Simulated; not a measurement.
Program: an electronic-structure code.

The input (input.yaml):

```yaml
crystal:
  periodic: [false, false, false]
  atoms:
    - { symbol: Ga, position_ang: [-0.401375, 0.212026, 0.488805] }
    - { symbol: "N", position_ang: [-0.375483, -1.050874, 1.873252] }
    - { symbol: H, position_ang: [-0.362032, -2.022323, 1.538972] }
    - { symbol: H, position_ang: [0.39108, -0.960617, 2.551363] }
    - { symbol: "N", position_ang: [1.24782, 1.123024, -0.098591] }
    - { symbol: H, position_ang: [2.14003, 0.649827, 0.095945] }
    - { symbol: H, position_ang: [1.257694, 1.360818, -1.100751] }
    - { symbol: "N", position_ang: [-1.653179, 0.182645, -0.915632] }
    - { symbol: H, position_ang: [-2.519866, -0.320629, -0.688642] }
    - { symbol: H, position_ang: [-1.300245, -0.23714, -1.784609] }
    - { symbol: "N", position_ang: [-0.715356, 2.044972, 1.384087] }
    - { symbol: H, position_ang: [-1.421403, 2.533277, 0.809273] }
    - { symbol: Si, position_ang: [0.958041, 2.891357, 1.199987] }
    - { symbol: H, position_ang: [2.08252, 2.27976, 2.001066] }
    - { symbol: H, position_ang: [1.214707, 3.697822, -0.049219] }
    - { symbol: H, position_ang: [0.603965, 4.054094, 2.152425] }
    - { symbol: H, position_ang: [-1.05612, 2.106463, 2.354871] }
basis:
  gaussian: { orbitals: def2-SVP }
hamiltonian:
  xc: pbe
neb:
  order_check: false
  images: 9
  f_tol: 0.05
  max_iterations: 8
  initial_path: linear
  final_atoms:
    - { symbol: Ga, position_ang: [-0.401375, 0.212026, 0.488805] }
    - { symbol: "N", position_ang: [-0.375483, -1.050874, 1.873252] }
    - { symbol: H, position_ang: [-0.362032, -2.022323, 1.538972] }
    - { symbol: H, position_ang: [0.39108, -0.960617, 2.551363] }
    - { symbol: "N", position_ang: [1.24782, 1.123024, -0.098591] }
    - { symbol: H, position_ang: [2.14003, 0.649827, 0.095945] }
    - { symbol: H, position_ang: [1.257694, 1.360818, -1.100751] }
    - { symbol: "N", position_ang: [-1.653179, 0.182645, -0.915632] }
    - { symbol: H, position_ang: [-2.519866, -0.320629, -0.688642] }
    - { symbol: H, position_ang: [-1.300245, -0.23714, -1.784609] }
    - { symbol: "N", position_ang: [-0.715356, 2.044972, 1.384087] }
    - { symbol: H, position_ang: [-1.421403, 2.533277, 0.809273] }
    - { symbol: Si, position_ang: [0.958041, 2.891357, 1.199987] }
    - { symbol: H, position_ang: [2.08252, 2.27976, 2.001066] }
    - { symbol: H, position_ang: [1.214707, 3.697822, -0.049219] }
    - { symbol: H, position_ang: [0.603965, 4.054094, 2.152425] }
    - { symbol: H, position_ang: [-1.05612, 2.106463, 2.354871] }
```

Run as:

```bash
$ dft run input.yaml --threads 4 --pin off --max-ram 5120MiB --backend cpu --events-out ev --progress --plain --runs-dir out
```

Q: What happens when this is run?

A: The program refused the input.

```
Error: invalid value for `neb.final_atoms`: is identical to crystal.atoms — the two endpoints must differ for a path to exist
```

The PBE/def2-SVP path search behind this (17 atoms in its input) lasted 0.02 s of wall time on 4 threads of Intel Xeon 6975P-C (Granite Rapids). The host was shared, and the program was a development build.
